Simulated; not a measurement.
Reactions of `OCCN[SiH3]`.

Gas-phase electronic energies from the program, PBE0-D4/def2-TZVP geometries. CCSD(T)/CBS is the MP2 limit (def2-TZVPP, def2-QZVPP) plus CCSD(T) − MP2 in def2-TZVPP, frozen cores. This one scheme is used for every species, atoms too. DFT in def2-TZVPP. Open shells (•) are unrestricted, without spin–orbit coupling. Spin–orbit coupling would lower the free atoms: a little for C, O, Si. For Br outer-core shells are correlated without core-valence functions, so the limit isn't a true one: a few kJ/mol of doubt a bond, and 10 to 20 or more in all where bonds break to atoms. Scalar relativity is left out up to krypton. Each species was taken in one conformer, which may not be the lowest.

```tsv
reaction	CCSD(T)/CBS(def2) (kcal/mol)
`OCCN[SiH3]` + HBr → `[SiH3]Br` + `NCCO`	?
`OCCN[SiH3]` + BH₃ → `BCCO` + `N[SiH3]`	-17.7
`OCCN[SiH3]` → 2 C• + 9 H• + N• + O• + Si•	?
`OCCN[SiH3]` + H₂ → `CCN[SiH3]` + H₂O	-25.0
`OCCN[SiH3]` + `S[SiH2]S` → `OCS[SiH2]S` + `CN[SiH3]`	?
`OCCN[SiH3]` + `N=C=O` → `O=C=NCO` + `CN[SiH3]`	6.7
`OCCN[SiH3]` → `C[SiH2]NCO`	-15.2
`OCCN[SiH3]` → `NCCO` + `[SiH2]`	67.0
`OCCN[SiH3]` + `O[SiH3]` → `OCCO[SiH3]` + `N[SiH3]`	2.0
`OCCN[SiH3]` + `C=N` → `C=NCN[SiH3]` + CH₃OH	4.3
```

Task: Fill in the missing values. (Best estimate.)

Result: Computed: `OCCN[SiH3]` + HBr → `[SiH3]Br` + `NCCO`: -11.3 kcal/mol; `OCCN[SiH3]` → 2 C• + 9 H• + N• + O• + Si•: +1199.2 kcal/mol; `OCCN[SiH3]` + `S[SiH2]S` → `OCS[SiH2]S` + `CN[SiH3]`: +3.3 kcal/mol.

Largest T1 diagnostic: 0.018, for `N=C=O`.

Wall times of runs on species here (2 to 14 atoms): PBE0-D4/def2-TZVPP single point (22 runs), 0.05 to 10 s each; PBE0-D4/def2-TZVP vibrational analysis (18 runs), 0.15 s to 5 min each. They ran on 2 to 4 threads of various AMD EPYC, Arm Neoverse and Intel Xeon processors (where recorded). Some hosts were shared, and the program was a development build.
